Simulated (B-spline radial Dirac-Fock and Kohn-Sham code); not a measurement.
Radiative decay of the 2p3/2 hole in Lr

System: atomic lawrencium, [Rn] 5f14 7s2 7p1.

Model: a relativistic independent-particle model: LDA orbitals of the hole state, radiative multipoles to third order, Auger rates from the Coulomb interaction with a continuum orbital, Dirac-Fock energies. Program: a B-spline atomic structure program.

| line | multipole | energy (eV) | rate (s⁻¹) | share (%) | tabulated share (%) |
| --- | --- | --- | --- | --- | --- |
| L3-M1 | E1 | 14423.2 | 4.89e+14 | 5.31 | 5.42 |
| L3-M2 | E2 | 14876.3 | 6.58e+12 | 0.0715 | – |
| L3-M3 | E2 | 16487.6 | 6.15e+12 | 0.0669 | – |
| L3-M4 | E1 | 17179.5 | 6.85e+14 | 7.45 | 7.43 |
| L3-M5 | E1 | 17478.4 | 6.01e+15 | 65.3 | 65.1 |
| L3-N1 | E1 | 20172.7 | 1.27e+14 | 1.38 | 1.40 |
| L3-N4 | E1 | 21162.8 | 1.43e+14 | 1.56 | 1.57 |
| L3-N5 | E1 | 21240.7 | 1.34e+15 | 14.6 | 14.7 |
| L3-N6 | E2 | 21677.8 | 2.80e+12 | 0.0304 | – |
| L3-N7 | E2 | 21699.2 | 1.52e+13 | 0.165 | – |
| L3-O1 | E1 | 21838.0 | 3.56e+13 | 0.387 | 0.388 |
| L3-O4 | E1 | 22178.2 | 3.14e+13 | 0.342 | – |
| L3-O5 | E1 | 22195.5 | 2.93e+14 | 3.18 | – |
| L3-P1 | E1 | 22282.7 | 7.26e+12 | 0.0790 | – |
| L3-O7 | E2 | 22348.2 | 2.33e+12 | 0.0254 | – |

The listed lines hold 99.9 % of the radiative rate. The radiative width is 6.05 eV in the length form and 6.14 eV in the velocity form; the two differ because the transition energies are not eigenvalue differences of the potential that gave the orbitals. Tabulated shares: Scofield radiative rates as tabulated in xraylib 4.2.

Values without a named source are computed, but for edge energies of neutral atoms, which are taken from tables.
